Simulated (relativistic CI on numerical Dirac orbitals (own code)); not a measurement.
## Am3+: 5f valence photoemission

Computed with this model: Dirac-Coulomb-Breit CI, orbitals from a KLI potential per configuration, a model potential for QED, valence Slater integrals scaled by 0.9, multiplet model of photoemission in the sudden approximation; configurations [Rn] 5f6 → [Rn] 5f5; 300 K; Lorentzian 0.28 eV and Gaussian 0.3 eV FWHM. Energies are those of the free ion, without screening or charge transfer. The energies are binding energies and can lie tens of eV above those of solids. S is read from ⟨S²⟩ = S(S + 1).

Computed curve for free ion, scaled to 100 at the maximum (points under 2 are left out and the grid is thinned):

```tsv
Energy (eV)	Intensity
33.4	2.1
33.5	2.4
33.6	2.8
33.7	3.3
33.8	4.0
33.9	5.0
34.0	6.4
34.1	8.5
34.2	12.0
34.3	18.2
34.4	30.1
34.5	50.9
34.6	78.6
34.7	100.0
34.8	99.7
34.9	80.9
35.0	61.4
35.1	51.2
35.2	46.0
35.3	39.4
35.4	31.9
35.5	28.3
35.6	31.8
35.7	40.7
35.8	48.1
35.9	46.3
36.0	36.4
36.1	25.6
36.2	18.2
36.3	13.4
36.4	9.8
36.5	7.0
36.6	5.2
36.7	4.1
36.8	3.4
36.9	3.1
37.0	2.9
37.1	3.0
37.2	3.5
37.3	4.6
37.4	6.7
37.5	9.3
37.6	10.9
37.7	10.1
37.8	7.6
37.9	5.1
38.0	3.7
38.1	3.0
38.2	2.7
38.3	2.8
38.4	3.3
38.5	4.3
38.6	5.6
38.7	6.2
38.8	5.6
38.9	4.2
39.0	2.9
39.1	2.1
```

The ground state has S = 2.53, and the centroid lies at 35.41 eV.
